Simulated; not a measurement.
A set of 12 reactions (redistribution), with CCSD(T)/CBS values in kJ/mol:

```
                                                                                  reaction      ΔE
         `CO[CH2][AlH][GaH2]` + `BC[SiH2]Cl` → `Cl[SiH2][CH2][GaH2]` + `[BH2][AlH][CH2]OC`    85.5
             `[TeH]C1O[SiH2]1` + `[SiH3]C1(Cl)CC1` → `ClC1([TeH])CC1` + `[SiH3]C1O[SiH2]1`    10.5
       `OCBBr` + `[SiH3][O][In]([SH])[O][SiH3]` → `OCBO[SiH3]` + `[SiH3][O][In]([SH])[Br]`  -128.6
`[SiH3][CH]1[NH][GeH2]1` + `O[SiH2][GaH][OH]` → `O[SiH2][GaH][SiH3]` + `O[CH]1[NH][GeH2]1`   162.0
           `BN([SiH3])[SiH2]F` + `C[O][AlH][NH2]` → `B[O][AlH][NH2]` + `CN([SiH3])[SiH2]F`   -44.4
                   `B[SiH](C)CF` + `C[CH2][GeH2][Cl]` → `B[SiH](C)CC` + `F[CH2][GeH2][Cl]`    14.8
                             `O[PH][SbH2]` + `NC([SiH3])S` → `N[CH]([SiH3])[SbH2]` + `OPS`   -20.0
                                          `BS` + `CC[O][InH][Cl]` → `CCOBS` + `[Cl][InH2]`   -85.5
             `Cl[SiH2]Cl` + `[OH][GeH]([F])[SiH3]` → `[OH][GeH]([F])[SiH2]Cl` + `[SiH3]Cl`    11.0
            `C[SiH2]C1C=N1` + `Cl[SiH2][O][GeH3]` → `C[SiH2]O[SiH2]Cl` + `[GeH3][CH]1C=N1`   -60.7
           `C[SiH](O)[O][GeH2][OH]` + `[CH3][GaH2]` → `C[SiH](O)[GaH2]` + `C[O][GeH2][OH]`   234.8
                      `[SiH3][BH][GaH2]` + `C#CN[SiH3]` → `C#[C][GaH2]` + `[SiH3]BN[SiH3]`  -236.1
```

Program: an electronic-structure code. Geometries: PBE0-D4/def2-TZVP. ΔE: electronic, gas phase. CCSD(T)/CBS adds triple-zeta CCSD(T) − MP2 to the extrapolated MP2 energy (def2 sets, frozen cores). This one scheme is used for every species. DFT in def2-TZVPP. Elements past krypton have def2 core potentials. For Br, Ga, Ge, In, Sb, Te outer-core shells are correlated without core-valence functions, which leaves a few kJ/mol of doubt a bond. Scalar relativity is left out up to krypton. One conformer a species, not always the lowest. Close contacts that the SMILES don't draw, and that count in the energies: Ga···O 2.22 Å in `CO[CH2][AlH][GaH2]`; Ga···Cl 2.78 Å in `Cl[SiH2][CH2][GaH2]`.

**Question.** Give the mean, mean absolute and largest difference (level minus CCSD(T)/CBS, kJ/mol) for: PBE-D4, r2SCAN-D4, ωB97X-V, ωB97M-V, PBE, r2SCAN, PBE0, MP2/def2-TZVPP, SCS-MP2/def2-TZVPP, CCSD(T)/def2-TZVPP, HF/def2-QZVPP, SCS-MP2/def2-QZVPP, HF/CBS(def2), CCSD/CBS(def2). (Best estimate.)

**Answer.** The calculation gave: 
| level | mean | mean absolute | largest |
| --- | --- | --- | --- |
| PBE-D4 | -5.1 | 12.7 | -48.6 |
| r2SCAN-D4 | -2.7 | 6.7 | -26.7 |
| ωB97X-V | -1.5 | 5.3 | -14.0 |
| ωB97M-V | -3.1 | 5.2 | -25.4 |
| PBE | -5.5 | 13.2 | -50.0 |
| r2SCAN | -2.8 | 7.0 | -26.8 |
| PBE0 | -4.5 | 11.0 | -35.4 |
| MP2/def2-TZVPP | 1.8 | 5.4 | 24.2 |
| SCS-MP2/def2-TZVPP | 0.5 | 4.1 | 12.3 |
| CCSD(T)/def2-TZVPP | -1.0 | 2.3 | -6.4 |
| HF/def2-QZVPP | -4.7 | 13.2 | -40.5 |
| SCS-MP2/def2-QZVPP | 1.1 | 4.0 | 16.3 |
| HF/CBS(def2) | -4.7 | 13.2 | -40.3 |
| CCSD/CBS(def2) | -0.3 | 2.1 | -5.7 |

The largest T1 diagnostic in the set is 0.015, for `CC[O][InH][Cl]` (customary mark 0.02).

CCSD(T)/CBS is a level of theory with its own doubt, and the functionals carry their triple-zeta basis error, so these figures describe this set and don't rank the functionals.

Wall-clock times of runs on species here (4 to 16 atoms): PBE-D4/def2-TZVPP single point (48 runs), 0.66 to 14 s each on 2 to 4 threads, plus one NVIDIA H100 GPU for 3 of the runs; r2SCAN-D4/def2-TZVPP single point (48 runs), 1.2 to 20 s each on 2 to 4 threads, plus one NVIDIA H100 GPU for 3 of the runs; B97M-V/def2-TZVPP single point (31 runs), 1.9 to 28 s each on 2 to 4 threads, plus one NVIDIA H100 GPU for one of the runs; CCSD(T)/def2-QZVPP single point (5 runs), 9 to 30 s each on 2 to 4 threads, plus one NVIDIA H100 GPU for 2 of the runs; PBE0-D4/def2-TZVP relaxation (48 runs), 4 s to 5.7 min each on 2 to 4 threads, plus one NVIDIA H100 GPU for 5 of the runs; PBE0-D4/def2-TZVP vibrational analysis (30 runs), 5.5 s to 7.6 min each on 2 to 4 threads, plus one NVIDIA H100 GPU for 2 of the runs. They ran on various AMD EPYC, Arm Neoverse and Intel Xeon processors (where recorded). Some hosts and some GPUs were shared, and the program was a development build.
